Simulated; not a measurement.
Energy profile

The step: CH₈N₂Si ([CH3][NH][SiH2][NH2]) + H₂ → SiNH₅ ([NH2][SiH3]) + CH₅N ([CH3][NH2]); bonds formed: Si1–H8, N2–H7; bonds broken: Si1–N2, H7–H8 (atoms numbered as in the saddle structure below).

```
14
angstrom
Si 0.2726 0.3879 1.0607
N 0.6078 -0.6016 -0.5042
C -0.0963 -0.2054 -1.7148
H 0.2299 1.8354 0.7434
H 0.8464 -0.3285 2.2250
N -1.4262 0.1351 1.3466
H 1.6522 -0.1044 -0.2327
H 2.1054 0.6024 0.5866
H 0.5749 -1.6027 -0.3482
H -1.1796 -0.2760 -1.5752
H 0.2005 -0.8241 -2.5633
H 0.1548 0.8314 -1.9463
H -2.1360 0.7786 1.0423
H -1.8062 -0.6284 1.8802
```

Electronic energies by CCSD(T) at an estimated basis limit (MP2 extrapolated from triple and quadruple zeta, plus CCSD(T) − MP2 in triple zeta), on PBE0-D4/def2-TZVP structures; CH10N2Si, closed shell; no counterpoise correction. Computed with an electronic-structure code (basis: def2-TZVPP and def2-QZVPP); correlated methods freeze the cores. Extrapolation: Hartree–Fock as exp(−7.88 √X), correlation as X^−2.97.

Question: Give the profile in kcal/mol, counted from the separated reactants. (Judge from chemistry; the value comes from the calculation.)

Answer: By the calculation:
| point | kcal/mol |
| --- | --- |
| separated: CH8N2Si (linked as [CH3][NH][SiH2][NH2]; Si1, N2, C3, H4, H5, N6, H9, H10, H11, H12, H13, H14; singlet) + H2 (H7, H8; singlet) | 0.00 |
| start structure | -0.82 |
| saddle | 48.38 |
| end structure | 5.83 |
| separated: SiNH5 (linked as [NH2][SiH3]; Si1, H4, H5, N6, H8, H13, H14; singlet) + CH5N (linked as [CH3][NH2]; N2, C3, H7, H9, H10, H11, H12; singlet) | 11.01 |

No T1 diagnostic of these runs exceeds 0.011.

For scale, one of the runs: CCSD(T)/def2-TZVPP, 275 basis functions, launched by `dft run in.yaml --threads 8 --pin off --events-out ev --progress --plain --max-ram 19148MiB`. Time: 82 s of wall clock on 8 CPU threads of an Arm Neoverse V2; the host was shared. Peak host memory: 7.6 GiB.
